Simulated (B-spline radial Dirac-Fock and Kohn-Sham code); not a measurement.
Binding energies of At²⁰⁺

System: At²⁰⁺, 1s2 2s2 2p6 3s2 3p6 3d10 4s2 4p6 4d10 4f14 5s2 5p3; nuclear rms radius 5.5391 fm (A = 210).

Level of theory: Dirac-Fock (average of configuration) total-energy differences with a finite nucleus, the Breit interaction including its frequency dependence, and self-energy and vacuum-polarisation corrections; a B-spline atomic structure program. Correlation and solid-state effects are left out. Energies are counted from the vacuum level. Subshells whose hole state is unreliable or did not converge are left out.

All terms are in eV, carry their sign (relaxation lowers the binding energy) and add up to the binding energy; ⟨r⟩ is the mean radius of the orbital in the initial state.

```tsv
subshell	−ε (Koopmans)	relaxation	Gaunt	retardation	self-energy	vacuum polarisation	binding energy	⟨r⟩ (bohr)
K	96859.4	-86.50	-403.44	38.26	-249.53	55.87	96214.1	0.015
L1	18098.8	-47.87	-47.12	3.54	-38.76	8.26	17976.9	0.064
L2	17393.5	-53.33	-80.10	8.10	-2.05	0.69	17266.9	0.052
L3	14788.9	-48.42	-52.69	11.97	-3.36	-0.27	14696.1	0.061
M1	4836.0	-23.13	-9.14	0.67	-9.07	1.90	4797.3	0.165
M2	4518.5	-24.80	-15.66	1.36	-0.69	0.17	4478.9	0.156
M3	3923.4	-22.00	-9.94	2.38	-0.87	-0.08	3892.9	0.173
M4	3413.3	-25.18	-7.09	0.70	0.61	-0.09	3382.2	0.150
M5	3289.1	-24.33	-4.97	0.76	0.29	-0.08	3260.8	0.155
N1	1520.2	-6.23	-2.18	0.18	-2.34	0.49	1510.1	0.362
N3	1227.4	-5.19	-2.20	0.58	-0.18	-0.03	1220.4	0.395
N4	999.2	-5.33	-1.26	0.13	0.17	-0.03	992.9	0.395
N5	970.5	-4.98	-0.78	0.14	0.10	-0.03	964.9	0.405
N6	672.8	-5.41	-0.08	-0.03	0.14	-0.02	667.4	0.401
N7	665.9	-5.22	0.14	-0.03	0.11	-0.02	660.9	0.406
O1	614.2	-0.62	-0.60	0.05	-0.62	0.13	612.6	0.739
O2,3	534.3	-0.49	-0.70	0.14	-0.04	0.00	533.2	0.818
```

For the deepest level, K (1s), the Breit terms make up -0.380 % of the binding energy, QED -0.201 % and orbital relaxation -0.090 %.

Going to the tabulated ground configuration of the next ion removes an electron from O2,3 (5p), computed at 533.2 eV. NIST lists 540 ± 30 eV as the ionisation energy of this species (theoretical), +6.79 eV from the computed value, within the stated uncertainty.
